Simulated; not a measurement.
Removal energies from the bohrium ion Bh6+, [Rn] 5f14 6d1, by Delta-SCF beside the eigenvalue of the level emptied. Calculated with a radial shooting solver on a logarithmic mesh with Libxc functionals: scalar-relativistic Kohn-Sham, BLYP, spin-polarised, spherical densities, finite nucleus; Fermi nuclear charge, rms radius of each element as measured or else 0.836 A^(1/3) + 0.57 fm. Open shells are filled with parallel spins first.

| removed from | final configuration | Delta-SCF (eV) | -eigenvalue (eV) |
|---|---|---|---|
| 6d | [Rn] 5f14 | 73.980 | 67.552 |
| 5f | [Rn] 5f13 6d1 | 117.65 | 106.72 |
| 6p | [Hg] 5f14 6p5 6d1 | 119.96 | 112.01 |
| 6s | [Xe] 4f14 5d10 5f14 6s1 6p6 6d1 | 176.81 | 167.59 |

Cost: 5 timed runs behind this took 0.44 to 0.46 s of wall time each (median 0.46 s), on one thread (processor not recorded).
